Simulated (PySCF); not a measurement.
Compound: C₈H₁₂N₂.
Cartesian coordinates in Å at the GFN2-xTB level; atoms count from 1:
```
atom  x, y, z in Å
C1     3.5926    1.6144    0.7444
C2     2.5976    1.0720    0.3610
C3     1.4064    0.3899   -0.1159
C4     1.5428    0.1582   -1.5370
N5     1.6499   -0.0348   -2.6588
C6     1.1830   -0.9408    0.6294
C7    -0.1319   -1.6148    0.2379
C8    -1.3724   -0.8291    0.6634
N9    -1.5259    0.3962   -0.1041
C10   -2.6985    1.1576    0.2738
H11    4.4546    2.1003    1.0914
H12    0.5210    1.0252    0.0324
H13    1.1873   -0.7355    1.7023
H14    2.0156   -1.6156    0.4131
H15   -0.1710   -2.5966    0.7150
H16   -0.1553   -1.7693   -0.8442
H17   -1.2854   -0.5461    1.7183
H18   -2.2583   -1.4828    0.5687
H19   -1.5740    0.1640   -1.0936
H20   -3.6357    0.5877    0.1911
H21   -2.7666    2.0392   -0.3608
H22   -2.5863    1.4802    1.3098
```

Computed at PBE0/pcSseg-1 (PySCF, non-relativistic), with Q(14N) = 0.02044 b: N5, 14N (I = 1): χzz = -4.605 MHz, η = 0.040; N9, 14N (I = 1): χzz = -5.661 MHz, η = 0.092.

Task: Find the zero-field quadrupole resonance frequencies of 14N at N5.

Result: From ν± = (3/4)|χ|(1 ± η/3) and ν0 = |χ|η/2: ν+ 3.500 MHz, ν− 3.407 MHz, ν0 0.093 MHz (nitrile nitrogen).

Task: Find the zero-field quadrupole resonance frequencies of 14N at N9.

Result: From ν± = (3/4)|χ|(1 ± η/3) and ν0 = |χ|η/2: ν+ 4.376 MHz, ν− 4.115 MHz, ν0 0.261 MHz (secondary amine nitrogen).

In a crystal, neighbours and librations shift these lines. One conformer (not necessarily the lowest) at the GFN2-xTB geometry, without solvent, vibrations or thermal averaging. GFN2-xTB bond lengths can be off by several hundredths of an ångström, more for odd bonds, and the gradients follow them. The small basis limits the accuracy of the gradients.

Cost: the PBE0/pcSseg-1 NMR shielding run behind this (22 atoms in its input) took 49 s of wall time on one thread of Arm Neoverse V2, with a peak memory of 1 GiB. The host was shared with other jobs.
